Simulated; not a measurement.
Consider the redistribution: `NB(N)N` + `C[O][SnH3]` → `COB(N)N` + `[NH2][SnH3]`.

Computed with an electronic-structure code on PBE0-D4/def2-TZVP structures; ΔE is electronic, products minus reactants. CCSD(T)/CBS is the MP2 limit (def2-TZVPP, def2-QZVPP) plus CCSD(T) − MP2 in def2-TZVPP, frozen cores. This one scheme is used for every species. Elements past krypton have def2 core potentials. For Sn outer-core shells are correlated without core-valence functions, which leaves a few kJ/mol of doubt a bond. One conformer a species, not always the lowest.

```json
{"species": "`NB(N)N`", "CCSD(T)/CBS(def2) energy (Eh)": "-192.64351"}
{"species": "`C[O][SnH3]`", "CCSD(T)/CBS(def2) energy (Eh)": "-330.83288"}
{"species": "`COB(N)N`", "CCSD(T)/CBS(def2) energy (Eh)": "-251.76695"}
{"species": "`[NH2][SnH3]`", "CCSD(T)/CBS(def2) energy (Eh)": "-271.71442"}
```

Work out ΔE.

ΔE = (-251.76695) + (-271.71442) − (-192.64351) − (-330.83288) = -0.00498 Eh = -0.14 eV.

Largest T1 diagnostic among the species: 0.013.

At CCSD(T), def2-SVP lies −0.09 eV from the extrapolated value and def2-TZVPP −0.06 eV. From BLYP to BHLYP (50 % exact exchange), in def2-TZVPP and without D4, ΔE moves by −0.04 eV.

Wall-clock times of runs on species here (7 to 12 atoms): PBE0-D4/def2-TZVPP single point (4 runs), 1.9 to 4.3 s each; PBE0-D4/def2-TZVP vibrational analysis (3 runs), 56 s to 1.8 min each. They ran on 2 to 4 threads of Arm Neoverse V2 (where recorded). Some hosts were shared, and the program was a development build.
